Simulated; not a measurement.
Species: Ag. Configuration: [Kr] 4d10 5s1.

Method: scalar-relativistic Kohn-Sham, PBEsol, spin-polarised, spherical densities, point nucleus; open shells are filled with parallel spins first (spin-orbit coupling, left out, can overturn this in heavy ions); computed with a radial shooting solver on a logarithmic mesh with Libxc functionals.

Energy parts (eV):
part                       energy
total                 -144588.014
kinetic                150201.319
electron-nucleus      -349577.526
Hartree                 58775.566
exchange-correlation    -3987.372

Orbitals (lengths in bohr, moments of r in powers of bohr):
orbital  occ.  eigenvalue (eV)      <r>      <r^4>
1s up       1        -25316.26  0.03112  4.457e-06
1s down     1        -25316.24  0.03112  4.457e-06
2s down     1        -3727.648   0.1350  0.0007925
2s up       1        -3727.642   0.1350  0.0007925
2p down     3        -3344.192   0.1177  0.0005681
2p up       3        -3344.191   0.1177  0.0005681
3s up       1        -683.0874   0.3688    0.03710
3s down     1        -683.0781   0.3688    0.03710
3p up       3        -557.1650   0.3678    0.03970
3p down     3        -557.1564   0.3678    0.03970
3d up       5        -358.4390   0.3459    0.03808
3d down     5        -358.4364   0.3459    0.03808
4s down     1         -94.9246   0.9117      1.343
4s up       1         -94.9107   0.9120      1.346
4p up       3         -58.4643    1.002      2.121
4p down     3         -58.4616    1.000      2.103
4d up       5          -7.5053    1.431      15.31
4d down     5          -7.2981    1.406      13.81
5s up       1          -4.7809    3.111      221.0
5s down     0          -3.9113    3.132      234.3

The highest occupied level is 5s up at -4.781 eV. For comparison, the ionisation energy in NIST's Atomic Spectra Database is 7.576 eV (measured). In exact Kohn-Sham theory the highest level is minus the ionisation energy, but local and semilocal functionals leave it too shallow, through self-interaction and a potential that decays too fast; potentials with the right tail come closer. The density falls to 0.001 e/bohr^3 at r = 4.24 bohr.

Run time: the calculation behind this took 0.22 s of wall time on one thread (processor not recorded).
